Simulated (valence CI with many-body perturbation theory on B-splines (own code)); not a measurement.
Th³⁹⁺: E2, M1 decay

Computed by relativistic CI+MBPT: five valence electrons over a frozen Dirac-Fock core [Kr] 4d10, radial functions for each j: 7 s, 7 p, 7 d, 7 f, 4 g, 2 h, with the one-electron correlation potential Σ1 (screened to all orders), the two-electron term Σ2, the three-electron term Σ3, Breit, model QED; selected single and double excitations, second order for the rest (own B-spline code, finite nucleus).

No measured spectrum was set against this ion. As an estimate, large intervals hold to a few tenths of a per cent, small ones and those within an open d or f shell to about a per cent. Core correlation moves these levels by up to 8500 cm⁻¹, and in measured spectra 5 to 20 % of such shifts remained as error; rates that hang on mixing are uncertain with them. Among the levels kept, up to 600 cm⁻¹ of a level comes from second order outside the variational space, and about a tenth of that is noise between levels of different J, which matters for small intervals. Only levels of the ground parity were solved; by the run's estimate the other parity begins above the list, which can be wrong where configurations are misplaced.

Lines 51 to 100 of 120 in falling wavelength, among levels below 269530 cm⁻¹, chosen from the decays that carry over 1 % of a level's rate. Wavelengths and rates use the calculated energies. Electric multipoles are in the length gauge, E1 and E2 with the static RPA response of the core. Weak lines are less certain than strong ones. Lines between different terms over intervals too small for the method are left out, as are lines whose strength nearly cancels. Where a level lies close to another of its J and parity, the split of strength between their lines is uncertain.

Levels are named by their leading jj configuration (3d3/2^4 stands for four electrons in 3d with j = 3/2), which in mixed levels can hold well under half, so a name can repeat and another be missing. Letters in brackets count levels of one name in rising energy.

```csv
λ vac (Å),Upper,Lower,Type,A (s⁻¹),Branch %
1450,(4f5/2^3 4f7/2^2) J=9/2 [b],(4f5/2^4 4f7/2) J=9/2 [b],M1,5.19e+03,36.2
1449,(4f5/2^3 4f7/2^2) J=9/2 [a],(4f5/2^4 4f7/2) J=9/2 [a],M1,3.81e+03,12.6
1396,(4f5/2^4 4f7/2) J=5/2 [b],(4f5/2^4 4f7/2) J=3/2 [a],M1,5.50e+03,44.9
1388,(4f5/2^3 4f7/2^2) J=7/2 [a],(4f5/2^4 4f7/2) J=7/2 [b],M1,5.04e+03,23.9
1383,(4f5/2^3 4f7/2^2) J=7/2 [c],(4f5/2^4 4f7/2) J=5/2 [b],M1,1.32e+03,17.1
1362,(4f5/2^3 4f7/2^2) J=5/2 [c],(4f5/2^4 4f7/2) J=5/2 [b],M1,7.01e+02,6.2
1352,(4f5/2^4 4f7/2) J=9/2 [b],(4f5/2^4 4f7/2) J=7/2 [a],M1,1.46e+03,81.8
1281,(4f5/2^3 4f7/2^2) J=11/2 [a],(4f5/2^4 4f7/2) J=9/2 [a],M1,9.78e+03,63.2
1275,(4f5/2^4 4f7/2) J=5/2 [a],(4f5/2^5) J=5/2,M1,1.26e+04,99.9
1273,(4f5/2^3 4f7/2^2) J=11/2 [b],(4f5/2^4 4f7/2) J=9/2 [b],M1,2.15e+03,32.4
1255,(4f5/2^3 4f7/2^2) J=7/2 [b],(4f5/2^4 4f7/2) J=7/2 [b],M1,4.81e+02,2.4
1208,(4f5/2^3 4f7/2^2) J=3/2 [a],(4f5/2^4 4f7/2) J=1/2,M1,1.17e+04,69.3
1187,(4f5/2^4 4f7/2) J=3/2 [a],(4f5/2^5) J=5/2,M1,7.34e+03,99.9
1171,(4f5/2^3 4f7/2^2) J=17/2 [a],(4f5/2^4 4f7/2) J=15/2,M1,1.10e+04,99.6
1155,(4f5/2^4 4f7/2) J=3/2 [b],(4f5/2^4 4f7/2) J=1/2,M1,2.94e+03,28.2
1149,(4f5/2^3 4f7/2^2) J=5/2 [a],(4f5/2^4 4f7/2) J=3/2 [a],M1,5.07e+03,14.1
1142,(4f5/2^3 4f7/2^2) J=7/2 [c],(4f5/2^4 4f7/2) J=9/2 [b],M1,2.95e+03,38.3
1126,(4f5/2^3 4f7/2^2) J=9/2 [b],(4f5/2^4 4f7/2) J=7/2 [b],M1,6.53e+03,45.6
1121,(4f5/2^4 4f7/2) J=5/2 [b],(4f5/2^4 4f7/2) J=7/2 [a],M1,3.51e+03,28.7
1099,(4f5/2^3 4f7/2^2) J=15/2 [b],(4f5/2^4 4f7/2) J=13/2,M1,6.91e+03,93.3
1092,(4f5/2^3 4f7/2^2) J=7/2 [a],(4f5/2^4 4f7/2) J=9/2 [a],M1,4.90e+02,2.3
1088,(4f5/2^3 4f7/2^2) J=9/2 [c],(4f5/2^4 4f7/2) J=7/2 [b],M1,4.74e+03,54.9
1079,(4f5/2^3 4f7/2^2) J=3/2 [a],(4f5/2^4 4f7/2) J=3/2 [a],M1,3.34e+03,19.8
1077,(4f5/2^3 4f7/2^2) J=5/2 [a],(4f5/2^4 4f7/2) J=5/2 [a],M1,2.15e+04,59.5
1068,(4f5/2^3 4f7/2^2) J=1/2,(4f5/2^4 4f7/2) J=1/2,M1,4.07e+03,16.4
1064,(4f5/2^3 4f7/2^2) J=5/2 [b],(4f5/2^4 4f7/2) J=7/2 [b],M1,5.57e+03,27.2
1062,(4f5/2^4 4f7/2) J=1/2,(4f5/2^5) J=5/2,E2,8.10e-01,1.2
1060,(4f5/2^3 4f7/2^2) J=9/2 [b],(4f5/2^4 4f7/2) J=11/2 [a],M1,5.11e+02,3.6
1036,(4f5/2^4 4f7/2) J=3/2 [b],(4f5/2^4 4f7/2) J=3/2 [a],M1,6.03e+03,57.8
1027,(4f5/2^3 4f7/2^2) J=9/2 [c],(4f5/2^4 4f7/2) J=11/2 [a],M1,1.65e+03,19.1
1020,(4f5/2^3 4f7/2^2) J=11/2 [b],(4f5/2^4 4f7/2) J=13/2,M1,8.98e+02,13.5
1015,(4f5/2^3 4f7/2^2) J=3/2 [a],(4f5/2^4 4f7/2) J=5/2 [a],M1,5.21e+02,3.1
1008,(4f5/2^3 4f7/2^2) J=7/2 [b],(4f5/2^4 4f7/2) J=9/2 [a],M1,1.08e+04,54.7
984.8,(4f5/2^3 4f7/2^2) J=13/2 [b],(4f5/2^4 4f7/2) J=13/2,M1,1.53e+02,2.4
977.2,(4f5/2^4 4f7/2) J=3/2 [b],(4f5/2^4 4f7/2) J=5/2 [a],M1,1.39e+03,13.4
965.8,(4f5/2^3 4f7/2^2) J=9/2 [a],(4f5/2^4 4f7/2) J=7/2 [a],M1,2.62e+04,86.5
965.4,(4f5/2^3 4f7/2^2) J=1/2,(4f5/2^4 4f7/2) J=3/2 [a],M1,2.07e+04,83.6
962.9,(4f5/2^3 4f7/2^2) J=11/2 [b],(4f5/2^4 4f7/2) J=11/2 [a],M1,1.76e+03,26.4
956.7,(4f5/2^3 4f7/2^2) J=5/2 [a],(4f5/2^4 4f7/2) J=7/2 [a],M1,9.46e+03,26.2
950.1,(4f5/2^3 4f7/2^2) J=13/2 [c],(4f5/2^4 4f7/2) J=13/2,M1,1.44e+03,15.4
931.4,(4f5/2^3 4f7/2^2) J=13/2 [b],(4f5/2^4 4f7/2) J=11/2 [a],M1,3.47e+03,55.5
931.0,(4f5/2^3 4f7/2^2) J=7/2 [c],(4f5/2^4 4f7/2) J=7/2 [b],M1,2.30e+03,29.8
922.7,(4f5/2^3 4f7/2^2) J=9/2 [b],(4f5/2^4 4f7/2) J=9/2 [a],M1,2.37e+02,1.7
921.7,(4f5/2^3 4f7/2^2) J=5/2 [c],(4f5/2^4 4f7/2) J=7/2 [b],M1,1.84e+03,16.3
900.3,(4f5/2^3 4f7/2^2) J=13/2 [c],(4f5/2^4 4f7/2) J=11/2 [a],M1,9.63e+02,10.3
897.2,(4f5/2^3 4f7/2^2) J=9/2 [c],(4f5/2^4 4f7/2) J=9/2 [a],M1,8.47e+02,9.8
874.1,(4f5/2^3 4f7/2^2) J=7/2 [a],(4f5/2^4 4f7/2) J=5/2 [a],M1,1.20e+04,56.7
869.9,(4f5/2^3 4f7/2^2) J=17/2 [b],(4f5/2^4 4f7/2) J=15/2,M1,6.09e+00,15.8
868.4,(4f5/2^3 4f7/2^2) J=13/2 [b],(4f5/2^4 4f7/2) J=15/2,M1,1.43e+03,23.0
848.0,(4f5/2^3 4f7/2^2) J=11/2 [b],(4f5/2^4 4f7/2) J=9/2 [a],M1,5.69e+02,8.6
```

The run behind this took 9.9 min of wall time on one thread of Arm Neoverse V1. The host was shared with other jobs.
